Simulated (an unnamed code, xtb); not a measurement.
Breaking the B1–H2 bond in C2H7B (SMILES BCC) (multiplicity 1 held, fragments rigid). Energies count from the point at 1.195 Å.
Geometry at that point (charge 0, multiplicity 1):
```xyz
10

B     -0.74512     1.00969     0.73932
H     -1.05554     1.26985     1.86306
H     -1.14246     1.71787    -0.13812
C      0.20448    -0.18372     0.45382
C      0.38209    -0.63740    -0.99729
H     -0.03169    -1.02979     1.11034
H      1.16987     0.17618     0.85720
H      0.67431     0.19820    -1.63621
H     -0.55096    -1.03918    -1.39764
H      1.14267    -1.41485    -1.09440
```

```json
[
 {"level": "GFN2-xTB", "energy at R = 3.822 Å (kJ/mol)": "515.4", "cost": "-"},
 {"level": "R-HF/cc-pVDZ", "energy at R = 3.822 Å (kJ/mol)": "708.1", "cost": "-"},
 {"level": "U-HF/cc-pVDZ", "energy at R = 3.822 Å (kJ/mol)": "364.0", "cost": "-"},
 {"level": "R-MP2/cc-pVDZ", "energy at R = 3.822 Å (kJ/mol)": "592.6", "cost": "-"},
 {"level": "U-MP2/cc-pVDZ", "energy at R = 3.822 Å (kJ/mol)": "431.2", "cost": "-"},
 {"level": "R-SCS-MP2/cc-pVDZ", "energy at R = 3.822 Å (kJ/mol)": "572.4", "cost": "-"},
 {"level": "U-SCS-MP2/cc-pVDZ", "energy at R = 3.822 Å (kJ/mol)": "440.8", "cost": "-"},
 {"level": "R-CCSD/cc-pVDZ", "energy at R = 3.822 Å (kJ/mol)": "477.6", "cost": "-"},
 {"level": "U-CCSD/cc-pVDZ", "energy at R = 3.822 Å (kJ/mol)": "441.5", "cost": "-"},
 {"level": "R-CCSD(T)/cc-pVDZ", "energy at R = 3.822 Å (kJ/mol)": "397.8", "cost": "-"},
 {"level": "U-CCSD(T)/cc-pVDZ", "energy at R = 3.822 Å (kJ/mol)": "442.1", "cost": "-"},
 {"level": "CASSCF(2,2)/cc-pVDZ", "energy at R = 3.822 Å (kJ/mol)": "398.9", "cost": "-"},
 {"level": "SC-NEVPT2 on CASSCF(2,2)/cc-pVDZ", "energy at R = 3.822 Å (kJ/mol)": "426.5", "cost": "×1"},
 {"level": "FIC-NEVPT4(SD) on CASSCF(2,2)/cc-pVDZ", "energy at R = 3.822 Å (kJ/mol)": "438.1", "cost": "×1"},
 {"level": "FIC-MRCISD on CASSCF(2,2)/cc-pVDZ", "energy at R = 3.822 Å (kJ/mol)": "432.9", "cost": "-"},
 {"level": "FIC-MRCISD+Q on CASSCF(2,2)/cc-pVDZ", "energy at R = 3.822 Å (kJ/mol)": "439.2", "cost": "×3"}
]
```

The rows run from 364.0 (U-HF/cc-pVDZ) to 708.1 kJ/mol (R-HF/cc-pVDZ). In cc-pVDZ the value moves U-HF 364.0, U-MP2 431.2, U-CCSD 441.5, U-CCSD(T) 442.1, a shift of 78.1 from U-HF to U-CCSD(T). At this distance coupled cluster on a closed-shell reference breaks down: R-CCSD ends too high (477.6) and R-CCSD(T) falls too low (397.8), against 439.2 from FIC-MRCISD+Q, which is a failure of the method and not the bond's true energy.

Restricted levels (R-, RO-) in cc, def2 and unpolarised 6-31G sets keep to the state of the molecule at rest. Unrestricted levels (U-) break spin symmetry where that is lower. Active spaces are followed from a long bond inwards. Levels need not reach the same state.

Cores are frozen in the correlated methods.

Doubts at one or more of the structures used: a restricted determinant that unrestricted orbitals would lower (R-HF/cc-pVDZ, R-MP2/cc-pVDZ, R-SCS-MP2/cc-pVDZ, R-CCSD/cc-pVDZ, R-CCSD(T)/cc-pVDZ); a spin-contaminated determinant (U-HF/cc-pVDZ, U-MP2/cc-pVDZ, U-SCS-MP2/cc-pVDZ, U-CCSD/cc-pVDZ, U-CCSD(T)/cc-pVDZ); other coupled-cluster roots lie near (R-CCSD/cc-pVDZ, R-CCSD(T)/cc-pVDZ); T1 above 0.05 (R-CCSD/cc-pVDZ, R-CCSD(T)/cc-pVDZ).

The values were computed with the unnamed code (Gaussian basis) for Hartree–Fock, density functionals and correlated methods; xtb for the GFN methods. Values without a source in brackets are computed. The GFN methods have no spin term and hold the electronic entropy of 300 K.

Costs are rough ratios of core time to SC-NEVPT2 on CASSCF(2,2)/cc-pVDZ (about 4 s over the structures, on one shared machine); a dash marks a level with no comparable run of its own.

The unnamed code is a first-principles code.
